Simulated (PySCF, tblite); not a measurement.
Isomers of C4H8SSi2. Level: GFN2-xTB in tblite, geometry and Hessian alike; calculated harmonic values, unscaled, isolated species. Errors from tens to a few hundred cm⁻¹ against measured bands are possible. Modes of hydrogen on silicon can be 10 to 20 % off. One conformer each.

Electronic energies: PBE0/pcSseg-1 single points on the GFN2-xTB geometries (PySCF, gas phase).

```
                   SMILES  electronic energy, lowest = 0 (kcal/mol)
C#C[C@@H]1[SiH2][SiH2]CS1                                      51.6
    [SiH3]SC1=CC=C[SiH2]1                                      22.8
     [SiH3]S[SiH]1C=CC=C1                                       0.0
    C#C[SiH2]/C=C/S[SiH3]                                      52.0
  C=C1C=C(S[SiH3])[SiH2]1                                      38.4
 C#C[C@H]1[SiH2]CS[SiH2]1                                      28.0
      C=CS[SiH2]C#C[SiH3]                                      45.9
    C1=C[SiH2]SC=C[SiH2]1                                      17.1
```

Task: How do GFN2-xTB zero-point energies change the relative energies?

Result: 
| SMILES | ZPE (kcal/mol) | of it from modes above 1550 cm⁻¹ | electronic (kcal/mol) | with ZPE, lowest = 0 (kcal/mol) | lowest mode (cm⁻¹) | rings |
| --- | --- | --- | --- | --- | --- | --- |
| [SiH3]S[SiH]1C=CC=C1 | 61.9 | 33.2 | 0.0 | 0.0 | 11 | 1 |
| C1=C[SiH2]SC=C[SiH2]1 | 61.4 | 34.7 | 17.1 | 16.5 | 56 | 1 |
| [SiH3]SC1=CC=C[SiH2]1 | 60.1 | 31.9 | 22.8 | 21.0 | 28 | 1 |
| C#C[C@H]1[SiH2]CS[SiH2]1 | 60.8 | 33.9 | 28.0 | 26.9 | 39 | 1 |
| C=C1C=C(S[SiH3])[SiH2]1 | 59.4 | 32.1 | 38.4 | 35.9 | 38 | 1 |
| C=CS[SiH2]C#C[SiH3] | 58.1 | 35.1 | 45.9 | 42.1 | 4i | 0 |
| C#C[C@@H]1[SiH2][SiH2]CS1 | 60.2 | 33.6 | 51.6 | 49.9 | 52 | 1 |
| C#C[SiH2]/C=C/S[SiH3] | 57.9 | 35.3 | 52.0 | 48.0 | 18 | 0 |

The zero-point energies span 4.0 kcal/mol, from `C#C[SiH2]/C=C/S[SiH3]` to `[SiH3]S[SiH]1C=CC=C1`. Slightly imaginary modes are left out of the zero-point energy: `C=CS[SiH2]C#C[SiH3]` 4.1i cm⁻¹. The lowest isomer stays, but the order above it changes.

Task: And how do the electronic energies of GFN2-xTB itself compare?

Result: `[SiH3]S[SiH]1C=CC=C1` 0.0; `C1=C[SiH2]SC=C[SiH2]1` 23.8; `[SiH3]SC1=CC=C[SiH2]1` 11.2; `C#C[C@H]1[SiH2]CS[SiH2]1` 27.5; `C=C1C=C(S[SiH3])[SiH2]1` 27.0; `C=CS[SiH2]C#C[SiH3]` 39.1; `C#C[C@@H]1[SiH2][SiH2]CS1` 51.9; `C#C[SiH2]/C=C/S[SiH3]` 43.0 kcal/mol, lowest = 0. Against the energies above, taken from the same isomer `[SiH3]S[SiH]1C=CC=C1`, the largest difference is 11.6 kcal/mol.

Task: What do entropy and thermal enthalpy add at 298.15 K and 1 bar (rigid rotor, harmonic oscillator, one conformer each)?

Result: 
| SMILES | point group | symmetry number | S (cal/(mol K)) | H − H(0) (kcal/mol) | ZPE + H − H(0) − TS (kcal/mol) |
| --- | --- | --- | --- | --- | --- |
| C1=C[SiH2]SC=C[SiH2]1 | C1 | 1 | 93.8 | 6.41 | 39.8 |
| [SiH3]SC1=CC=C[SiH2]1 | Cs | 1 | 96.3 | 6.62 | 38.0 |
| C#C[C@H]1[SiH2]CS[SiH2]1 | C1 | 1 | 97.7 | 6.83 | 38.5 |
| C#C[C@@H]1[SiH2][SiH2]CS1 | C1 | 1 | 96.6 | 6.85 | 38.3 |

Not tabulated: `[SiH3]S[SiH]1C=CC=C1` (lowest mode only 11 cm⁻¹); `C=C1C=C(S[SiH3])[SiH2]1` (point group not settled); `C=CS[SiH2]C#C[SiH3]` (lowest mode only 4i cm⁻¹); `C#C[SiH2]/C=C/S[SiH3]` (lowest mode only 18 cm⁻¹).

Wall times with 15 atoms in the input: PBE0/pcSseg-1 NMR shielding in PySCF (8 runs), 51 to 86 s each. They ran on one thread of Arm Neoverse V1 or Intel Xeon at 2.5 GHz. The times give a sense of scale. The hosts were shared with other jobs, which can slow a run.
